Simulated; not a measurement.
The numbers below are computed, except where a source is named.
Species: the seaborgium ion Sg35+. Configuration: [Xe] 4f14 5d(3/2: 3, 5/2: 0). Code: a radial shooting solver on a logarithmic mesh with Libxc functionals. Model: Dirac Kohn-Sham, relativistic LDA (MacDonald-Vosko exchange, VWN5 correlation), spin-unpolarised, spherical densities, finite nucleus; Fermi nuclear charge, rms radius 5.97 fm (estimated from 0.836 A^(1/3) + 0.57 fm).

Unscreened Slater integrals over Kohn-Sham orbitals (eV). Large and small components are both included. Empty in this configuration: 5d5/2.

integral,value
"F0(5d3/2,5d3/2)",43.133
"F2(5d3/2,5d3/2)",22.688
"F0(5d3/2,5p3/2)",43.677
"F2(5d3/2,5p3/2)",23.113
"G1(5d3/2,5p3/2)",29.283
"G3(5d3/2,5p3/2)",18.783
"F0(5d3/2,5p1/2)",45.961
"G1(5d3/2,5p1/2)",28.088
"F0(5d3/2,5s1/2)",46.179
"G2(5d3/2,5s1/2)",21.726
"F0(5d3/2,5d5/2)",42.536
"F2(5d3/2,5d5/2)",22.359
"G2(5d3/2,5d5/2)",22.220
"G4(5d3/2,5d5/2)",15.427
"F0(5p3/2,5p3/2)",44.273
"F2(5p3/2,5p3/2)",23.675
"F0(5p3/2,5p1/2)",46.665
"G2(5p3/2,5p1/2)",22.257
"F0(5p3/2,5s1/2)",46.898
"G1(5p3/2,5s1/2)",28.667
"F0(5p3/2,5d5/2)",43.053
"F2(5p3/2,5d5/2)",22.735
"G1(5p3/2,5d5/2)",28.836
"G3(5p3/2,5d5/2)",18.443
"F0(5p1/2,5p1/2)",49.803
"F0(5p1/2,5s1/2)",50.094
"G1(5p1/2,5s1/2)",34.357
"F0(5p1/2,5d5/2)",45.181
"G3(5p1/2,5d5/2)",16.730
"F0(5s1/2,5s1/2)",50.402
"F0(5s1/2,5d5/2)",45.387
"G2(5s1/2,5d5/2)",20.207
"F0(5d5/2,5d5/2)",41.975
"F2(5d5/2,5d5/2)",22.109
"F4(5d5/2,5d5/2)",15.342

Cost: the calculation behind this took 0.19 s of wall time on one thread (processor not recorded).
